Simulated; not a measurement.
Isolated molecules relaxed with PBE0-D4/def2-TZVP; ΔE leaves out vibrations. CBS: MP2 limit from def2 TZ/QZ plus the TZ coupled-cluster correction, frozen cores. This one scheme is used for every species. Functionals use def2-TZVPP. B3LYP here is the variant with VWN-RPA as its local correlation; programs differ in this. One conformer a species, not always the lowest.

`NC(F)[SiH2]Cl` + SiH₄ → `FC([SiH3])[SiH2]Cl` + NH₃  (formal exchange of groups at a C–N bond)

```json
{"level": "PBE-D4", "ΔE (kJ/mol)": "-14.5", "difference from CCSD(T)/CBS": "6.9"}
{"level": "PBE0-D4", "ΔE (kJ/mol)": "-16.0", "difference from CCSD(T)/CBS": "5.4"}
{"level": "B3LYP-D4", "ΔE (kJ/mol)": "-14.4", "difference from CCSD(T)/CBS": "7.0"}
{"level": "ωB97X-V", "ΔE (kJ/mol)": "-12.4", "difference from CCSD(T)/CBS": "9.0"}
{"level": "ωB97M-V", "ΔE (kJ/mol)": "-16.3", "difference from CCSD(T)/CBS": "5.1"}
{"level": "B2PLYP", "ΔE (kJ/mol)": "-13.1", "difference from CCSD(T)/CBS": "8.3"}
{"level": "r2SCAN", "ΔE (kJ/mol)": "-14.5", "difference from CCSD(T)/CBS": "6.9"}
{"level": "B3LYP", "ΔE (kJ/mol)": "-10.2", "difference from CCSD(T)/CBS": "11.2"}
{"level": "HF/def2-TZVPP", "ΔE (kJ/mol)": "-7.3", "difference from CCSD(T)/CBS": "14.1"}
{"level": "CCSD/def2-TZVPP", "ΔE (kJ/mol)": "-16.6", "difference from CCSD(T)/CBS": "4.8"}
{"level": "CCSD(T)/def2-TZVPP", "ΔE (kJ/mol)": "-17.0", "difference from CCSD(T)/CBS": "4.4"}
{"level": "HF/def2-QZVPP", "ΔE (kJ/mol)": "-8.2", "difference from CCSD(T)/CBS": "13.2"}
{"level": "MP2/def2-QZVPP", "ΔE (kJ/mol)": "-21.5", "difference from CCSD(T)/CBS": "-0.1"}
{"level": "SCS-MP2/def2-QZVPP", "ΔE (kJ/mol)": "-18.8", "difference from CCSD(T)/CBS": "2.6"}
{"level": "HF/CBS(def2)", "ΔE (kJ/mol)": "-8.3", "difference from CCSD(T)/CBS": "13.1"}
{"level": "CCSD/CBS(def2)", "ΔE (kJ/mol)": "-21.0", "difference from CCSD(T)/CBS": "0.4"}
{"level": "CCSD(T)/CBS", "ΔE (kJ/mol)": "-21.4", "difference from CCSD(T)/CBS": "0"}
```

Largest T1 diagnostic among the species: 0.011.

In def2-TZVPP, CCSD(T) changes the Hartree–Fock value by −9.7 kJ/mol (the triples alone add −0.4 kJ/mol) and MP2 changes it by −11.4 kJ/mol. The D4 term adds −4.3 kJ/mol with B3LYP and −2.5 kJ/mol with PBE0; it sums over pairs of atoms, weighted by their polarisabilities, and B3LYP, whose exchange is more repulsive, gets the larger term.

CCSD(T)/CBS has its own doubt, a few kJ/mol and more with outer-core shells, so smaller differences from it don't rank the levels.

Wall times of runs on species here (4 to 11 atoms): B97M-V/def2-TZVPP single point (2 runs), 1.2 to 2 s each on 2 threads; PBE0-D4/def2-TZVPP single point (4 runs), 0.45 to 4.6 s each on 2 to 4 threads; wB97X-V/def2-TZVPP single point (4 runs), 1.9 to 11 s each on 2 to 4 threads; PBE0-D4/def2-TZVP vibrational analysis (2 runs), 7.5 to 9 s each on 2 threads; PBE0-D4/def2-TZVP relaxation (4 runs), 2 to 48 s each on 2 to 4 threads; CCSD(T)/def2-TZVPP single point (4 runs), 1 s to 4.1 min each on 2 to 4 threads. They ran on AMD EPYC 7R13 or Arm Neoverse V1 (where recorded). Some hosts were shared, so the times are rough. The program was a development build.
